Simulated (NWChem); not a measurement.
|  | SMILES | formula | geometry optimised at |
|---|---|---|---|
| A | C(C)[Te]S | C2H6STe | PBE0/def2-SVP |
| B | [O+]#[C-]->[Au][I] | CAuIO | PBE0/def2-SVP |
| C | O=CC[SeH] | C2H4OSe | PBE-D3(BJ)/def2-SVP |
| D | C(CNC)#C | C4H7N | PBE-D3(BJ)/def2-SVP |

Problem. Rank by dipole moment, lowest first, as NWChem gives it at LRC-wPBEh/def2-SVP; def2 core potentials past Kr. Flexible species stand in one conformer each, which need not be the lowest.

Solution. D (1.38 D), A (1.91 D), C (2.73 D), B (4.34 D)
